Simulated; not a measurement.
Isoelectronic series with 61 electrons, all held in the configuration [Kr] 4d10 4f14 5s1, which need not be the ground one along the series. Calculated with a radial shooting solver on a logarithmic mesh with Libxc functionals: Dirac Kohn-Sham, BLYP, spin-unpolarised, spherical densities, finite nucleus; Fermi nuclear charge, rms radius of each element as measured or else 0.836 A^(1/3) + 0.57 fm. Total energies (hartree) and orbital eigenvalues (hartree) (* marks an orbital that is empty in some or all of the ions):

ion,E (hartree),5p1/2*,5s1/2,4f7/2,4f5/2,4d5/2
At24+,-22684.1517,-24.52049,-26.47710,-28.52586,-28.78486,-39.08005
Rn25+,-23352.0585,-26.17665,-28.20381,-30.62944,-30.91040,-41.46755
Fr26+,-24032.7114,-27.88593,-29.98465,-32.79784,-33.10204,-43.92079
Ra27+,-24725.8807,-29.64877,-31.81964,-35.03082,-35.35956,-46.43961
Ac28+,-25432.0677,-31.46568,-33.70963,-37.32807,-37.68273,-49.02379
Th29+,-26150.6446,-33.33711,-35.65415,-39.68944,-40.07143,-51.67326
Pa30+,-26883.1266,-35.26374,-37.65541,-42.11457,-42.52535,-54.38770
U31+,-27627.9809,-37.24601,-39.71174,-44.60346,-45.04455,-57.16723
Np32+,-28387.6436,-39.28477,-41.82674,-47.15567,-47.62862,-60.01142
Pu33+,-29159.8331,-41.38045,-43.99764,-49.77132,-50.27776,-62.92056
Am34+,-29946.7985,-43.53399,-46.22792,-52.45001,-52.99160,-65.89424
Cm35+,-30748.7548,-45.74616,-48.51837,-55.19161,-55.77007,-68.93240
Cf37+,-32395.5542,-50.34930,-53.27826,-60.86339,-61.52094,-75.20242

Estimate the row of Bk36+.

Answer. E (hartree) -31564.8075; 5p1/2* -48.01763; 5s1/2 -50.86806; 4f7/2 -57.99613; 4f5/2 -58.61322; 4d5/2 -72.03516.

Cost: 14 timed runs behind this needed 0.12 to 2.5 s of wall time each (median 0.12 s), on one thread of Arm Neoverse V2. The hosts were shared with other jobs.
